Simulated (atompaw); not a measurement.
## Pseudopotential generation for rhenium (Re): PAW (atompaw), PBEsol, scalar-relativistic.

atompaw 4.2.0.5 input, output lines left out:

```
Re 75
GGA-PBESOL scalarrelativistic loggrid 2001 logderivrange -4 5 226
6 6 5 4 0 0
6 0 0
6 1 0
5 2 5
0 0 0
c
c
c
c
c
v
c
c
c
c
v
c
c
v
c
2
3.00 2.45 2.65 2.65
y
-0.65
n
y
0.75
n
y
-1.2
n
custom rrkj gramschmidtortho sinc
bessel
2.55
2.55
3.00
3.00
1.75
1.75
```

All-electron outer shells of the reference configuration (PBEsol, scalar-relativistic, ld1.x):

```csv
shell,level (eV),outermost node (bohr),outermost maximum (bohr)
4f,-58.96,–,0.41
5d,-21.45,0.62,1.41
6s,-20.05,1.23,2.39
6p,-13.28,1.46,2.99
```

Task: Estimate the cutoffs (Ry, on a coarse ladder) from which the occupation-weighted sum of valence levels, in a spherical-Bessel basis at the reference potential, stays within 10 and 1 mRy of its value at 400 Ry.

Result: 35 Ry and 50 Ry.

Task: Does the potential have ghost states?

Result: No extra level below or beside the all-electron valence levels (s, p, d, f tested).

Task: Is the overlap operator S = 1 + Σ q|β⟩⟨β| positive definite (Bessel basis up to 400 Ry)?

Result: Yes: its lowest eigenvalue is 0.41 (s channel).

Run time: the atompaw run behind this needed 15 s of wall time on one thread (processor not recorded).
